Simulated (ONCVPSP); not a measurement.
**Eu (Z = 63): ONCV pseudisation with LDA (Perdew-Zunger), scalar-relativistic reference atom.**

ONCVPSP 4.0.1 was run on this input:

```
# ATOM AND REFERENCE CONFIGURATION
# atsym  z   nc   nv     iexc    psfile
  Eu 63.00    9    5        3      upf
#
#   n    l    f
    1    0    2.00
    2    0    2.00
    2    1    6.00
    3    0    2.00
    3    1    6.00
    3    2   10.00
    4    0    2.00
    4    1    6.00
    4    2   10.00
    4    3    7.00
    5    0    2.00
    5    1    6.00
    5    2    0.50
    6    0    1.50
#
# PSEUDOPOTENTIAL AND OPTIMIZATION
# lmax
    3
#
#   l,   rc,      ep,       ncon, nbas, qcut
    0    2.15    0.00    3    7    4.90
    1    2.25    0.00    4    9    5.80
    2    3.50    0.00    4    8    4.90
    3    1.50    0.00    4    9    9.30
#
# LOCAL POTENTIAL
# lloc, lpopt,  rc(5),   dvloc0
    4    3    1.40    2.00
#
# VANDERBILT-KLEINMAN-BYLANDER PROJECTORs
# l, nproj, debl
    0    2    1.70
    1    2    2.90
    2    2    2.30
    3    1    3.00
#
# MODEL CORE CHARGE
# icmod, fcfact, rcfact
    3    5.00    1.80
#
# LOG DERIVATIVE ANALYSIS
# epsh1, epsh2, depsh
   -3.00    5.00    0.02
#
# OUTPUT GRID
# rlmax, drl
    6.00    0.01
#
# TEST CONFIGURATIONS
# ncnf
    4
# nvcnf
#   n    l    f
    5
    4    3    7.00
    5    0    2.00
    5    1    6.00
    5    2    0.00
    6    0    2.00
#
    5
    4    3    7.00
    5    0    2.00
    5    1    6.00
    5    2    0.00
    6    0    1.00
#
    5
    4    3    7.00
    5    0    2.00
    5    1    6.00
    5    2    0.00
    6    0    0.00
#
    6
    4    3    7.00
    5    0    2.00
    5    1    6.00
    5    2    0.00
    6    0    0.00
    6    1    1.00
#
```

Command:

```bash
oncvpsp.x < Eu.dat > Eu.out
```

Resulting log (shortened: citation, most of the input echo, consistency checks and plot data are left out):

```
ONCVPSP  (Optimized Norm-Conservinng Vanderbilt PSeudopotential)
scalar-relativistic version 4.0.1

sratom123: lschfb convergence ERROR n,l,iter=   4   3   4
```

The run stopped because the all-electron bound-state solver failed for one shell.

The run took about 0.05 s on one core of a shared server CPU.
